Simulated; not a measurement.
**A basis-limit estimate, worked out**

An elementary step of C2H7B2F3O, singlet (C₂H₇BO ([CH3][B]([CH3])[OH]) + BF₃ ([F][B]([F])[F]) → C₂H₆BF ([CH3][B]([CH3])[F]) + BHOF₂ ([OH][B]([F])[F]); dative contacts that become bonds: B1–F6, O2–B5; bonds broken: B1–O2, B5–F6). “Start” is the structure reached by relaxing down from the saddle towards the reactants; PBE0-D4/def2-TZVP structures. The saddle:

B1  (-0.300, 0.096, -0.301)
O2  (0.950, -0.459, 0.948)
C3  (0.117, -0.613, -1.636)
C4  (-1.682, -0.148, 0.414)
B5  (1.631, 0.782, 0.986)
F6  (0.192, 1.437, -0.171)
F7  (1.510, 1.538, 2.063)
F8  (2.653, 0.938, 0.175)
H9  (0.461, -0.624, 1.762)
H10  (-0.067, -1.689, -1.606)
H11  (-0.483, -0.207, -2.458)
H12  (1.167, -0.448, -1.890)
H13  (-2.483, 0.241, -0.223)
H14  (-1.893, -1.211, 0.561)
H15  (-1.772, 0.367, 1.376)
(Å)

Basis: def2-TZVPP and def2-QZVPP; cores frozen in the correlated methods.

Energies in eV:

| quantity | saddle | start |
| --- | --- | --- |
| Hartree–Fock, triple zeta (X = 3) | -13682.69707 | -13682.81743 |
| Hartree–Fock, quadruple zeta (X = 4) | -13683.31232 | -13683.42223 |
| MP2 correlation, X = 3 | -42.14377 | -42.25224 |
| MP2 correlation, X = 4 | -45.61264 | -45.71611 |
| CCSD(T) correlation, X = 3 | -44.59466 | -44.69911 |

Task: Work out the barrier at the basis limit: extrapolate Hartree–Fock as E(X) = E∞ + A exp(−7.88 √X) and the MP2 correlation as E(X) = E∞ + B X^−2.97 (the exponents that Neese and Valeev fitted for def2-TZVPP and QZVPP), then add CCSD(T) − MP2 in triple zeta.

Result: Each step is linear, so take the differences first (saddle − start): Hartree–Fock 0.12036 (X = 3) and 0.10991 (X = 4); MP2 correlation 0.10847 and 0.10347; CCSD(T) correlation 0.10445.
Two points give E∞ = E(4) + w [E(4) − E(3)], with w = 1/(exp(7.88 (2 − √3)) − 1) = 0.1377 for Hartree–Fock and w = 1/((4/3)^2.97 − 1) = 0.7407 for the correlation.
Hartree–Fock: 0.10991 + 0.1377 × (-0.01045) = 0.1085 eV.
MP2 correlation: 0.10347 + 0.7407 × (-0.00500) = 0.0998 eV.
CCSD(T) − MP2: 0.10445 − 0.10847 = -0.0040 eV.
Sum: 0.1085 + 0.0998 + (-0.0040) = 0.2043 eV, or 4.71 kcal/mol. Plain CCSD(T) in triple zeta gives 0.2248 eV, so the larger basis shifts the result by -0.0205 eV.

No T1 diagnostic of these runs exceeds 0.012.

Ligand swaps between two centres remove the fluorinated layer in thermal atomic layer etching, and scramble precursors in the gas phase.

Labels in which every atom is bracketed show which atoms are joined, not bond orders.

For scale, one of the runs: CCSD(T)/def2-TZVPP, 346 basis functions, launched by `dft run in.yaml --threads 4 --pin off --events-out ev --progress --plain --max-ram 41984MiB --backend cuda --devices 0, --max-vram 37GiB`. Hardware: 4 CPU threads of an AMD EPYC 7R13 and a share of one NVIDIA H100, shared host. Wall time 8.1 s; peak host memory 0.88 GiB.
